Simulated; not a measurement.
All-electron atom: Fm III in [Rn] 5f12.

Method: scalar-relativistic Kohn-Sham, PBE, spin-polarised, spherical densities, finite nucleus; open shells are filled with parallel spins first (spin-orbit coupling, left out, can overturn this in heavy ions); Fermi nuclear charge, rms radius 5.89 fm (estimated from 0.836 A^(1/3) + 0.57 fm); computed with a radial shooting solver on a logarithmic mesh with Libxc functionals.

Energy parts (hartree):
part                       energy
total                 -34692.0465
kinetic                42385.9250
electron-nucleus      -89239.8236
Hartree                12711.9544
exchange-correlation    -550.1024

Orbitals (lengths in bohr, moments of r in powers of bohr; <r^-3> diverges for s and p1/2; r(90%) holds 90 % of the orbital's charge):
\begin{tabular}{lrrrrrr}
orbital & occ. & eigenvalue (hartree) & <r^-3> & r(90%) & <r> & <r^2> \\ \hline
1s up & 1 & -5239.497 & - & 0.0225 & 0.01200 & 0.0002050 \\
1s down & 1 & -5239.497 & - & 0.0225 & 0.01200 & 0.0002050 \\
2s up & 1 & -1012.908 & - & 0.0790 & 0.05032 & 0.003027 \\
2s down & 1 & -1012.907 & - & 0.0790 & 0.05032 & 0.003026 \\
2p up & 3 & -814.3878 & 68330 & 0.0789 & 0.04811 & 0.002844 \\
2p down & 3 & -814.3874 & 68330 & 0.0789 & 0.04811 & 0.002844 \\
3s up & 1 & -262.7534 & - & 0.191 & 0.1301 & 0.01943 \\
3s down & 1 & -262.7431 & - & 0.191 & 0.1301 & 0.01943 \\
3p up & 3 & -208.6746 & 17130 & 0.204 & 0.1364 & 0.02161 \\
3p down & 3 & -208.6635 & 17130 & 0.204 & 0.1364 & 0.02161 \\
3d up & 5 & -167.6229 & 1750 & 0.193 & 0.1247 & 0.01814 \\
3d down & 5 & -167.6141 & 1750 & 0.193 & 0.1246 & 0.01814 \\
4s up & 1 & -70.42265 & - & 0.399 & 0.2794 & 0.08807 \\
4s down & 1 & -70.41612 & - & 0.399 & 0.2794 & 0.08808 \\
4p up & 3 & -52.81692 & 4707 & 0.439 & 0.3047 & 0.1054 \\
4p down & 3 & -52.81158 & 4707 & 0.439 & 0.3047 & 0.1054 \\
4d up & 5 & -37.17594 & 445.5 & 0.464 & 0.3149 & 0.1139 \\
4d down & 5 & -37.16992 & 445.4 & 0.464 & 0.3149 & 0.1139 \\
4f up & 7 & -21.35914 & 102.8 & 0.467 & 0.3047 & 0.1078 \\
4f down & 7 & -21.34935 & 102.8 & 0.467 & 0.3046 & 0.1077 \\
5s up & 1 & -16.56598 & - & 0.799 & 0.5671 & 0.3594 \\
5s down & 1 & -16.53545 & - & 0.798 & 0.5667 & 0.3590 \\
5p up & 3 & -10.92625 & 1213 & 0.913 & 0.6435 & 0.4648 \\
5p down & 3 & -10.88738 & 1216 & 0.913 & 0.6431 & 0.4641 \\
5d up & 5 & -5.57824 & 96.32 & 1.08 & 0.7436 & 0.6279 \\
5d down & 5 & -5.53347 & 96.56 & 1.08 & 0.7432 & 0.6273 \\
5f up & 7 & -0.74385 & 11.43 & 1.78 & 1.103 & 1.502 \\
5f down & 5 & -0.70170 & 11.32 & 1.81 & 1.115 & 1.543 \\
6s up & 1 & -2.75934 & - & 1.78 & 1.251 & 1.750 \\
6s down & 1 & -2.72107 & - & 1.79 & 1.255 & 1.761 \\
6p up & 3 & -1.46939 & 178.5 & 2.31 & 1.592 & 2.856 \\
6p down & 3 & -1.44298 & 175.3 & 2.33 & 1.601 & 2.891 \\
\end{tabular}

The highest occupied level is 5f down at -19.094 eV. The density falls to 0.001 e/bohr^3 at r = 3.50 bohr. For comparison, the ionisation energy in NIST's Atomic Spectra Database is 23.2 eV (semi-empirical). In exact Kohn-Sham theory the highest level is minus the ionisation energy, but local and semilocal functionals leave it too shallow, through self-interaction and a potential that decays too fast; potentials with the right tail come closer. The electron density at the nucleus is 1.368e+07 e/bohr^3 (large components only). Spin moment in Bohr magnetons: 2.

Run time: the calculation behind this took 0.3 s (wall time) on one thread (processor not recorded).
